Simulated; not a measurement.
`C=[C](Br)[AlH][CH3]` + HCl → `C=C(Cl)Br` + `[CH3][AlH2]`  (substitution at a C–Al bond)

Computed with an electronic-structure code on PBE0-D4/def2-TZVP structures; ΔE is electronic, products minus reactants. CCSD(T)/CBS adds triple-zeta CCSD(T) − MP2 to the extrapolated MP2 energy (def2 sets, frozen cores). This one scheme is used for every species. DFT in def2-TZVPP. B3LYP here is the variant with VWN-RPA as its local correlation; programs differ in this. For Br outer-core shells are correlated without core-valence functions, which leaves a few kJ/mol of doubt a bond. Scalar relativity is left out up to krypton. Each species was taken in one conformer, which may not be the lowest.

| level | ΔE (eV) |
| --- | --- |
| PBE0-D4 | 0.90 |
| B3LYP | 0.89 |
| MP2/CBS(def2) | 0.96 |
| CCSD/CBS(def2) | 1.00 |

Problem. What does CCSD(T)/CBS give? (Best estimate.)

Solution. Computed: +0.98 eV. The listed levels differ from it by -0.08, -0.09, -0.02, 0.02 eV.

Largest T1 diagnostic among the species: 0.010.

From PBE to PBE0 (25 % exact exchange), in def2-TZVPP and without D4, ΔE moves by +0.05 eV.

CCSD(T)/CBS has its own doubt, a few kJ/mol and more with outer-core shells, so smaller differences from it don't rank the levels.

Wall-clock times of runs on species here (2 to 11 atoms): PBE0-D4/def2-TZVPP single point (4 runs), 0.2 to 4.1 s each on 2 to 4 threads; PBE0-D4/def2-TZVP vibrational analysis (3 runs), 1.5 to 54 s each on 2 threads. The processor was Arm Neoverse V1 (where recorded). Some hosts were shared, so the times are rough. The program was a development build.
